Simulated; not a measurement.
A set of 12 reactions (carbene extrusion), with CCSD(T)/CBS values in kJ/mol:

```
                                                                                     reaction     ΔE
`C[O][Mo]([F])([F])([F])([Cl])[O]C` → `[CH2]` (triplet) + `C[O][Mo]([OH])([F])([F])([F])[Cl]`  413.4
                                                 `CNC(=N)Br` → `[CH2]` (triplet) + `N=C(N)Br`  435.1
                                               `FC[SiH](F)[SiH3]` → `[CH]F` + `F[SiH2][SiH3]`  381.2
                                           `CC(Cl)[SiH2]O` → `[CH2]` (triplet) + `O[SiH2]CCl`  443.1
                                         `CS[CH2][GaH2]` → `[CH2]` (triplet) + `S[CH2][GaH2]`  438.8
                                           `CS[CH2][GaH2]` → `[CH2]` (triplet) + `C[S][GaH2]`  342.2
                                   `FC(F)C(F)(F)C(F)C(F)(F)F` → `F[C]F` + `FC(F)C(F)C(F)(F)F`  234.6
                                       `CC1(Cl)O[SiH2]1` → `ClC1O[SiH2]1` + `[CH2]` (triplet)  458.5
                                   `FC[SiH](F)[SiH3]` → `[CH2]` (triplet) + `F[SiH](F)[SiH3]`  213.7
                                             `CC(C)N[SiH3]` → `[CH2]` (triplet) + `CCN[SiH3]`  445.8
                                              `FC[CH2][InH][SH]` → `[CH]F` + `[CH3][InH][SH]`  379.3
                                             `[SiH3]CCCCl` → `[SiH3]CCCl` + `[CH2]` (triplet)  437.2
```

Calculated with an electronic-structure code (gas phase, PBE0-D4/def2-TZVP geometries, no zero-point term in ΔE). CCSD(T)/CBS adds triple-zeta CCSD(T) − MP2 to the extrapolated MP2 energy (def2 sets, frozen cores). This one scheme is used for every species. Functionals use def2-TZVPP. B3LYP here is the variant with VWN-RPA as its local correlation; programs differ in this. HSE06 is defined as in plane-wave codes. Triplets are unrestricted, without spin–orbit coupling. Elements past krypton have def2 core potentials. For Br, Ga, In, Mo outer-core shells are correlated without core-valence functions, which leaves a few kJ/mol of doubt a bond. Scalar relativity is left out up to krypton. Each species was taken in one conformer, which may not be the lowest. Close contacts that the SMILES don't draw, and that count in the energies: Ga···S 2.54 Å in `CS[CH2][GaH2]`; Ga···S 2.62 Å in `S[CH2][GaH2]`; In···F 2.64 Å in `FC[CH2][InH][SH]`.

(1) Give the mean, mean absolute and largest difference (level minus CCSD(T)/CBS, kJ/mol) for: PBE-D4, B3LYP-D4, HSE06-D4, B2PLYP, PBE, revPBE, BLYP, r2SCAN0, CAM-B3LYP, LC-ωPBE, CCSD/def2-SVP, CCSD(T)/def2-TZVPP, HF/def2-QZVPP, CCSD/CBS(def2). (Estimate.)

The largest T1 diagnostic in the set is 0.025, for `C[O][Mo]([OH])([F])([F])([F])[Cl]` (customary mark 0.02).

CCSD(T)/CBS is a level of theory with its own doubt, and the functionals carry their triple-zeta basis error, so these figures describe this set and don't rank the functionals.

Results:

(1) Computed: 
| level | mean | mean absolute | largest |
| --- | --- | --- | --- |
| PBE-D4 | 8.7 | 8.7 | 26.0 |
| B3LYP-D4 | -6.3 | 7.2 | -16.0 |
| HSE06-D4 | 3.3 | 8.0 | 24.4 |
| B2PLYP | -10.0 | 10.0 | -18.7 |
| PBE | 0.8 | 5.4 | 19.7 |
| revPBE | -25.8 | 25.8 | -36.6 |
| BLYP | -25.2 | 25.2 | -42.1 |
| r2SCAN0 | -17.1 | 27.2 | -34.2 |
| CAM-B3LYP | -8.4 | 8.7 | -20.6 |
| LC-ωPBE | -6.9 | 13.8 | 20.1 |
| CCSD/def2-SVP | -18.9 | 20.4 | -47.4 |
| CCSD(T)/def2-TZVPP | -10.4 | 10.4 | -14.2 |
| HF/def2-QZVPP | -127.8 | 127.8 | -178.0 |
| CCSD/CBS(def2) | -10.2 | 10.2 | -15.6 |

Wall times of runs on species here (3 to 16 atoms): LC-wPBE/def2-TZVPP single point (22 runs), 0.55 to 9.6 s each on 2 to 4 threads, plus one NVIDIA H100 GPU for 4 of the runs; PBE0-D4/def2-TZVPP single point (25 runs), 0.5 to 10 s each on 2 to 4 threads, plus one NVIDIA H100 GPU for 4 of the runs; CCSD(T)/def2-SVP single point (25 runs), 0.46 to 14 s each on 2 to 4 threads, plus one NVIDIA H100 GPU for 4 of the runs; CCSD(T)/def2-QZVPP single point (4 runs), 5.5 to 24 s each on 2 threads, plus one NVIDIA H100 GPU for 2 of the runs; PBE0-D4/def2-TZVP relaxation (25 runs), 2.4 s to 1.8 min each on 2 to 4 threads, plus one NVIDIA H100 GPU for 4 of the runs; PBE0-D4/def2-TZVP vibrational analysis (24 runs), 1.9 s to 5.1 min each on 2 to 4 threads, plus one NVIDIA H100 GPU for 4 of the runs. They ran on various AMD EPYC, Arm Neoverse and Intel Xeon processors (where recorded). Some hosts and some GPUs were shared, and the program was a development build.
